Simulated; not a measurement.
Cost and result up the ladder for the cluster Si4C6 (10 atoms). Charge 0, multiplicity 1. Geometry: PBE-D4/def2-SVP.

Cartesian coordinates in Å:
```
Si -0.176 -1.169 2.448
Si 1.809 0.167 2.126
Si -0.067 -1.096 -2.371
Si -1.845 -1.114 0.670
C -0.337 -1.164 -0.482
C 0.161 -0.472 0.631
C -0.078 1.492 -1.387
C 0.407 1.776 -0.198
C 0.774 0.922 0.768
C -0.648 0.658 -2.204
```

The program on 4 threads of Arm Neoverse V2 on a shared host. Times are rough, and most runs start from the orbitals of an earlier one. No level here is sound enough to serve as a yardstick. Binding counts from free atoms at the same level (Si triplet, C triplet; other spins of the atoms weren't run), without zero-point energy or a counterpoise term.

LC-ωPBE has ω = 0.4 bohr⁻¹. Correlated methods freeze 26 core orbitals. The rows differ in basis, and correlated rows in double-zeta sets carry the largest basis error. Another isomer (singlet) lies 1.46 eV lower at PBE0-D4/def2-TZVP; other spin states weren't run for this one.

Correlated methods converge slowly with the basis, most of all in double-zeta sets.

```csv
level,functions,wall time,binding energy per atom (eV),remarks
PBE-D4/def2-TZVP (with forces),334,6 s,5.20,restricted SCF unstable in HF
LC-ωPBE/def2-TZVP,334,8 s,4.66,restricted SCF unstable in HF
r2SCAN-D4/def2-TZVP,334,10 s,4.91,restricted SCF unstable in HF
PBE0-D4/def2-TZVP,334,12 s,4.94,restricted SCF unstable in HF
CAM-B3LYP-D4/def2-TZVP,334,14 s,4.69,restricted SCF unstable in HF
CCSD(T)/def2-SVP,156,46 s,4.49,"large T1 (0.040), restricted SCF unstable"
```
